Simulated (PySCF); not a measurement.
Level of theory: PBE-D3(BJ)/def2-TZVP // B3LYP-D3(BJ)/def2-TZVP (PySCF 2.14.0). All species are isolated molecules in the gas phase. One relaxed conformer stands for a flexible species; it need not be the lowest. 

Reference species (SMILES): `C(C)CCC` (C–C–C–C torsion -180°, C–C–C–C torsion 180°) (neutral, multiplicity 1).

```
Property         Result
-------------  --------
HOMO           -7.53 eV
HOMO–LUMO gap   7.98 eV
```

Changed species: `CC(CC)C` (C–C–C–C torsion 63°).

Q: Predict the effect on the HOMO and HOMO–LUMO gap.

A: the HOMO rises by 0.10 eV, to -7.43 eV; the HOMO–LUMO gap falls by 0.14 eV, to 7.84 eV.
